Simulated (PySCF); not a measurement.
Isomers of C4H9NO2, mass 103.063 u with the commonest isotopes. The calculation used PySCF 2.14.0, PBE0-D3(BJ)/def2-SVP geometry optimisation, gas phase. One conformer each, none proved a minimum here; rigid rotors.

Question: Order these by dipole moment, largest first.
A. `[CH3:1][CH2:2][O:3][CH2:4][C:5]([NH2:6])=[O:7]` with C1–C2–O3–C4 -179°, C2–O3–C4–C5 180°, O3–C4–C5–N6 0°, C4–C5–N6–H 0° and 180° (2-ethoxyacetamide)
B. `[CH3:1][NH:2][C:3](=[O:4])[CH2:5][O:6][CH3:7]` with C1–N2–C3–O4 0°, N2–C3–C5–O6 -18°, C3–C5–O6–C7 -82°
C. `CC(C)(C)[N+](=O)[O-]`

Answer: A (3.78 D), C (3.63 D), B (3.10 D).

Question: Order these by rotational constant B, largest first.
A. `[CH3:1][CH2:2][O:3][CH2:4][C:5]([NH2:6])=[O:7]` with C1–C2–O3–C4 -179°, C2–O3–C4–C5 180°, O3–C4–C5–N6 0°, C4–C5–N6–H 0° and 180°
B. `[CH3:1][CH2:2][CH2:3][CH2:4][N+:5](=[O:6])[O-:7]` with C1–C2–C3–C4 57°, C2–C3–C4–N5 57°, C3–C4–N5–O6 -119°
C. `[CH3:1][NH:2][C:3](=[O:4])[CH2:5][O:6][CH3:7]` with C1–N2–C3–O4 0°, N2–C3–C5–O6 -18°, C3–C5–O6–C7 -82°
D. `CC(C)(C)[N+](=O)[O-]`

Answer: D (2537 MHz), B (1853 MHz), C (1798 MHz), A (1230 MHz).

Question: Order these by radius of gyration √(Σ m r²/M), largest first.
A. `[CH3:1][CH2:2][O:3][CH2:4][C:5]([NH2:6])=[O:7]` with C1–C2–O3–C4 -179°, C2–O3–C4–C5 180°, O3–C4–C5–N6 0°, C4–C5–N6–H 0° and 180°
B. `CC([N+](=O)[O-])(C)C`
C. `[CH3:1][NH:2][C:3](=[O:4])[CH2:5][O:6][CH3:7]` with C1–N2–C3–O4 0°, N2–C3–C5–O6 -18°, C3–C5–O6–C7 -82°
D. `[CH3:1][CH2:2][CH2:3][CH2:4][N+:5](=[O:6])[O-:7]` with C1–C2–C3–C4 57°, C2–C3–C4–N5 57°, C3–C4–N5–O6 -119°

Answer: A (2.139 Å), C (1.909 Å), D (1.852 Å), B (1.683 Å).

| SMILES | point group | Ia (u·Å²) | Ib (u·Å²) | Ic (u·Å²) | κ | μa (D) | μb (D) | μc (D) |
| --- | --- | --- | --- | --- | --- | --- | --- | --- |
| CC(C)(C)[N+](=O)[O-] | Cs | 148.29 | 199.22 | 236.06 | -0.38 | 3.63 | 0.05 | 0.00 |
| CCOCC(N)=O | Cs | 65.58 | 410.86 | 466.87 | -0.96 | 3.49 | 1.45 | 0.01 |
| CCCC[N+](=O)[O-] | C1 | 119.52 | 272.78 | 314.57 | -0.81 | 2.55 | 1.49 | 1.92 |
| CNC(=O)COC | C1 | 117.85 | 281.12 | 352.39 | -0.75 | 1.43 | 2.74 | 0.11 |

Cost: 4 timed runs behind this (PBE0-D3(BJ)/def2-SVP geometry optimisation; inputs of 16 atoms) took 37 to 56 s of wall time each, on one thread of Intel Xeon 6975P-C or Intel Xeon Platinum 8488C (where recorded). Some hosts were shared with other jobs.
